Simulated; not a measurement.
Reactions of `CC[SiH2][SnH3]`.

Isolated molecules relaxed with PBE0-D4/def2-TZVP; ΔE leaves out vibrations. CBS: MP2 limit from def2 TZ/QZ plus the TZ coupled-cluster correction, frozen cores. This one scheme is used for every species, atoms too. DFT in def2-TZVPP. B3LYP here is the variant with VWN-RPA as its local correlation; programs differ in this. No spin–orbit coupling; open shells (•) take unrestricted orbitals. Spin–orbit coupling would lower the free atoms: a little for C, Si; strongly for Sn. def2 core potentials past Kr. Bonds to As, Ge, Sn, Te are less sure, by a few kJ/mol each and by 10 to 20 or more in all where they break to atoms, as the def2 sets lack core-valence functions. Scalar relativity is left out up to krypton. Each species was taken in one conformer, which may not be the lowest.

```
                                                                   reaction  ωB97X-V (kcal/mol)  CCSD/CBS(def2) (kcal/mol)  B2PLYP (kcal/mol)  B3LYP-D4 (kcal/mol)
                              `CC[SiH2][SnH3]` + H₂ → `CC[SiH3]` + `[SnH4]`                 0.6                        2.1                0.0                  1.8
                `CC[SiH2][SnH3]` + silanol → `[SiH3][O][SnH3]` + `CC[SiH3]`                -2.4                       -2.0               -2.9                 -1.8
     `CC[SiH2][SnH3]` + `[SiH3]C[AsH2]` → `C[AsH]C[SiH3]` + `C[SiH2][SnH3]`                -5.3                       -5.5               -6.2                 -5.3
                     `CC[SiH2][SnH3]` → `C[SiH2][SnH3]` + `[CH2]` (triplet)               104.3                       99.3               99.1                100.0
                  `CC[SiH2][SnH3]` + `CC(O)S` → `S[SiH2][SnH3]` + `CCC(C)O`               -19.8                      -20.4              -19.9                -19.2
                                `CC[SiH2][SnH3]` → 2 C• + 10 H• + Si• + Sn•              1081.3                     1067.8             1059.2               1073.7
                   `CC[SiH2][SnH3]` + `NBCF` → `FC[BH][SnH3]` + `CC[SiH2]N`                32.1                       31.5               32.6                 33.5
                      `CC[SiH2][SnH3]` + `CSS` → `CS[S][SnH3]` + `CC[SiH3]`                -7.8                       -8.1               -8.6                 -8.4
      `CC[SiH2][SnH3]` + `[CH3][Ge][F]` → `C[SiH2][SnH3]` + `C[CH2][Ge][F]`                 0.5                        0.5                0.2                  0.5
`CC[SiH2][SnH3]` + `O[SiH2]C[TeH]` → `CC[SiH2][TeH]` + `O[SiH2][CH2][SnH3]`               -13.4                      -13.6              -13.2                -12.2
```

Give the CCSD(T)/CBS values in the same order. (An estimate is asked.)

The calculation gave: 3.4, -1.6, -5.5, 102.1, -20.0, 1078.3, 32.2, -8.4, 0.5, -13.3 kcal/mol.

Largest T1 diagnostic: 0.013, for `[SnH4]`.

Wall-clock times of runs on species here (2 to 15 atoms): PBE0-D4/def2-TZVPP single point (23 runs), 0.05 to 6 s each on 2 to 4 threads, plus one NVIDIA H100 GPU for one of the runs; wB97X-V/def2-TZVPP single point (23 runs), 0.15 to 13 s each on 2 to 4 threads, plus one NVIDIA H100 GPU for one of the runs; PBE0-D4/def2-TZVP relaxation (23 runs), 0.15 to 77 s each on 2 to 4 threads, plus one NVIDIA H100 GPU for one of the runs; PBE0-D4/def2-TZVP vibrational analysis (18 runs), 0.15 s to 3.7 min each on 2 to 4 threads. They ran on various AMD EPYC, Arm Neoverse and Intel Xeon processors (where recorded). Some hosts and some GPUs were shared, so the times are rough. The program was a development build.
